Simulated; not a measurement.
Db11+, configuration [Rn] 5f8. Method: Dirac Kohn-Sham, exchange-only PBE, spin-unpolarised, spherical densities, finite nucleus; open shells fill j = l - 1/2 first; Fermi nuclear charge, rms radius 5.96 fm (estimated from 0.836 A^(1/3) + 0.57 fm); computed with a radial shooting solver on a logarithmic mesh with Libxc functionals.

Unscreened Slater integrals over Kohn-Sham orbitals (eV). Large and small components are both included.

F0(6p3/2,6p3/2): 19.638
F2(6p3/2,6p3/2): 10.858
F0(6p3/2,5f7/2): 22.739
F2(6p3/2,5f7/2): 9.4817
G2(6p3/2,5f7/2): 4.3512
G4(6p3/2,5f7/2): 3.5808
F0(6p3/2,5f5/2): 22.828
F2(6p3/2,5f5/2): 9.3749
G2(6p3/2,5f5/2): 4.1470
G4(6p3/2,5f5/2): 3.4415
F0(6p3/2,6p1/2): 20.843
G2(6p3/2,6p1/2): 10.311
F0(5f7/2,5f7/2): 30.686
F2(5f7/2,5f7/2): 15.803
F4(5f7/2,5f7/2): 10.589
F6(5f7/2,5f7/2): 7.8878
F0(5f7/2,5f5/2): 30.956
F2(5f7/2,5f5/2): 15.928
F4(5f7/2,5f5/2): 10.671
G2(5f7/2,5f5/2): 15.889
G4(5f7/2,5f5/2): 10.649
G6(5f7/2,5f5/2): 7.9331
F0(5f7/2,6p1/2): 25.173
G4(5f7/2,6p1/2): 5.4538
F0(5f5/2,5f5/2): 31.235
F2(5f5/2,5f5/2): 16.068
F4(5f5/2,5f5/2): 10.766
F0(5f5/2,6p1/2): 25.297
G2(5f5/2,6p1/2): 6.7993
F0(6p1/2,6p1/2): 22.477

Run time: the run behind this took 0.2 s (wall time) on one thread (processor not recorded).
